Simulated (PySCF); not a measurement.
Compound: cis-RuCl2(CO)4, C4Cl2O4Ru (singlet state).
Structure used (PBE0-D3(BJ)/def2-SVP), in Å, numbered top down from 1:
```xyz
11
C4Cl2O4Ru angstrom
Ru     0.1148   -0.0094    0.1066
Cl     0.1148   -0.0123    2.5082
C      0.2173   -0.0071   -1.7953
O      0.3011   -0.0049   -2.9279
Cl     2.5159   -0.0345    0.0523
C     -1.7843    0.0103    0.2480
O     -2.9149    0.0234    0.3543
C      0.3185    1.9359    0.2923
O      0.4939    3.0385    0.4567
C      0.2825   -1.9598    0.2867
O      0.4385   -3.0656    0.4491
```

Method used: PySCF 2.14.0, PBE0-D3(BJ)/def2-SVP geometry optimisation, gas phase, def2 core potentials past Kr.

**Question.** Which atoms are bound to Ru1, and at what distances?

**Answer.** 6 atoms: C6 1.905 Å, C3 1.905 Å, C8 1.965 Å, C10 1.966 Å, Cl2 2.402 Å, Cl5 2.402 Å. The nearest atom not counted as bound is O7, at 3.04 Å (others tie with it).

**Question.** List the angles at Ru1.

**Answer.** 
| angle | degrees | distance of the outer atoms (Å) |
| --- | --- | --- |
| Cl5–Ru1–C6 | 177.0 | 4.30 |
| Cl2–Ru1–C3 | 176.9 | 4.30 |
| C8–Ru1–C10 | 164.8 | 3.90 |
| C3–Ru1–C6 | 97.3 | 2.86 |
| C6–Ru1–C10 | 95.1 | 2.86 |
| C3–Ru1–C10 | 95.1 | 2.86 |
| C3–Ru1–C8 | 95.0 | 2.85 |
| C6–Ru1–C8 | 94.9 | 2.85 |
| Cl2–Ru1–Cl5 | 91.3 | 3.43 |
| Cl2–Ru1–C6 | 85.7 | 2.95 |
| C3–Ru1–Cl5 | 85.6 | 2.95 |
| Cl5–Ru1–C8 | 84.8 | 2.96 |
| Cl2–Ru1–C10 | 84.7 | 2.96 |
| Cl2–Ru1–C8 | 84.6 | 2.96 |
| Cl5–Ru1–C10 | 84.6 | 2.96 |

**Question.** What is the shape at Ru1?

**Answer.** Distorted octahedral: the three widest angles are 177.0°, 176.9° and 164.8°, the others run from 84.6° to 97.3°. The Ru–C distances aren't all alike: 1.905 to 1.966 Å.

**Question.** What are the other bond lengths?

**Answer.** C3–O4, C6–O7 1.136 Å; C8–O9, C10–O11 1.129 Å.

**Question.** Give some angles away from the centre.

**Answer.** Ru1–C3–O4 178.9°, Ru1–C8–O9 175.8°.

**Question.** What are the rotational constants (commonest isotopes, rigid rotor)?

**Answer.** A = 671.1, B = 641.2, C = 621.4 MHz: an asymmetric top.

Point group: C2v (tolerance 0.08 Å). Charge 0, singlet. PBE0-D3(BJ)/def2-SVP frequencies: not computed here.

On one thread of an Arm Neoverse V2, no GPU, on a shared host, this took 3.7 min and 0.82 GiB of memory at its peak. That covers the optimisation of the geometry.
